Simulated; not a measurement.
`CB[SiH](F)F` + `BS[SiH2][SiH2]C` → `BS[SiH2]BC` + `C[SiH2][SiH](F)F`  (redistribution)

Program: an electronic-structure code. Geometries: PBE0-D4/def2-TZVP. ΔE: electronic, gas phase. CCSD(T)/CBS adds triple-zeta CCSD(T) − MP2 to the extrapolated MP2 energy (def2 sets, frozen cores). DFT in def2-TZVPP. One conformer a species, not always the lowest.

`CB[SiH](F)F`:

Z-matrix (Å, degrees):
```
C
B 1 1.545
H 1 1.092 2 115.2
H 1 1.107 2 101.9 3 113.5
H 1 1.091 2 116.2 3 -132.1
Si 2 2.020 1 123.2 3 154.8
H 2 1.200 1 119.6 3 -28.7
F 6 1.598 2 109.3 1 114.0
F 6 1.598 2 111.4 1 -3.1
H 6 1.485 2 115.7 1 -124.8
```

`BS[SiH2][SiH2]C`:

Z-matrix (Å, degrees):
```
Si
S 1 2.170
Si 1 2.339 2 109.0
H 1 1.489 2 105.3 3 119.4
H 1 1.486 2 108.9 3 -124.3
B 2 1.773 1 100.6 3 68.9
C 3 1.874 1 109.9 2 54.8
H 3 1.491 1 109.2 2 176.7
H 3 1.489 1 108.0 2 -66.1
H 6 1.193 2 116.8 1 -179.9
H 6 1.194 2 121.5 1 0.3
H 7 1.092 3 110.9 1 62.1
H 7 1.092 3 110.4 1 -57.8
H 7 1.092 3 110.7 1 -177.8
```

`BS[SiH2]BC`:

```xyz
13

B     0.488    1.763    1.565
S    -0.874    0.739    2.049
Si   -1.578    0.037    0.109
B    -0.130   -1.279   -0.343
C     1.066   -0.969   -1.278
H     1.100    2.291    2.443
H     0.775    1.924    0.418
H    -2.920   -0.553    0.363
H    -1.733    1.213   -0.787
H    -0.200   -2.353    0.189
H     1.996   -1.472   -1.004
H     0.756   -1.425   -2.236
H     1.253    0.085   -1.488
```

`C[SiH2][SiH](F)F`:

Cartesian coordinates in Å:
```
C -1.164 -0.593 -1.136
Si 0.071 0.695 -0.567
Si 1.046 0.069 1.469
F -0.098 -0.129 2.566
F 1.760 -1.350 1.302
H -1.960 -0.715 -0.399
H -1.617 -0.299 -2.085
H -0.675 -1.560 -1.274
H -0.580 2.020 -0.368
H 1.169 0.870 -1.559
H 2.049 0.993 2.051
```

```json
{"level": "r2SCAN-D4", "ΔE (kJ/mol)": "2.3", "difference from CCSD(T)/CBS": "-2.4"}
{"level": "PBE0-D4", "ΔE (kJ/mol)": "3.9", "difference from CCSD(T)/CBS": "-0.8"}
{"level": "ωB97X-V", "ΔE (kJ/mol)": "5.2", "difference from CCSD(T)/CBS": "0.5"}
{"level": "ωB97M-V", "ΔE (kJ/mol)": "4.9", "difference from CCSD(T)/CBS": "0.2"}
{"level": "B2PLYP", "ΔE (kJ/mol)": "3.6", "difference from CCSD(T)/CBS": "-1.1"}
{"level": "PBE", "ΔE (kJ/mol)": "0.6", "difference from CCSD(T)/CBS": "-4.1"}
{"level": "r2SCAN", "ΔE (kJ/mol)": "2.0", "difference from CCSD(T)/CBS": "-2.7"}
{"level": "PBE0", "ΔE (kJ/mol)": "3.2", "difference from CCSD(T)/CBS": "-1.5"}
{"level": "HF/def2-TZVPP", "ΔE (kJ/mol)": "7.0", "difference from CCSD(T)/CBS": "2.3"}
{"level": "MP2/def2-TZVPP", "ΔE (kJ/mol)": "5.4", "difference from CCSD(T)/CBS": "0.7"}
{"level": "CCSD(T)/def2-TZVPP", "ΔE (kJ/mol)": "4.9", "difference from CCSD(T)/CBS": "0.2"}
{"level": "MP2/def2-QZVPP", "ΔE (kJ/mol)": "5.1", "difference from CCSD(T)/CBS": "0.4"}
{"level": "SCS-MP2/def2-QZVPP", "ΔE (kJ/mol)": "5.2", "difference from CCSD(T)/CBS": "0.5"}
{"level": "HF/CBS(def2)", "ΔE (kJ/mol)": "6.6", "difference from CCSD(T)/CBS": "1.9"}
{"level": "MP2/CBS(def2)", "ΔE (kJ/mol)": "5.1", "difference from CCSD(T)/CBS": "0.4"}
{"level": "CCSD/CBS(def2)", "ΔE (kJ/mol)": "5.4", "difference from CCSD(T)/CBS": "0.7"}
{"level": "CCSD(T)/CBS", "ΔE (kJ/mol)": "4.7", "difference from CCSD(T)/CBS": "0"}
```

Largest T1 diagnostic among the species: 0.014.

CCSD(T)/CBS has its own doubt, a few kJ/mol and more with outer-core shells, so smaller differences from it don't rank the levels.

Wall times of runs on species here (10 to 14 atoms): PBE0-D4/def2-TZVPP single point (4 runs), 1.4 to 6.5 s each; r2SCAN-D4/def2-TZVPP single point (4 runs), 1.9 to 10 s each; wB97X-V/def2-TZVPP single point (4 runs), 3 to 17 s each; MP2/def2-QZVPP single point (4 runs), 8.5 to 50 s each; PBE0-D4/def2-TZVP relaxation (4 runs), 9.5 s to 2 min each; CCSD(T)/def2-TZVPP single point (4 runs), 55 s to 5.5 min each. They ran on 4 threads of various AMD EPYC and Arm Neoverse processors. The hosts were shared, so the times are rough. The program was a development build.
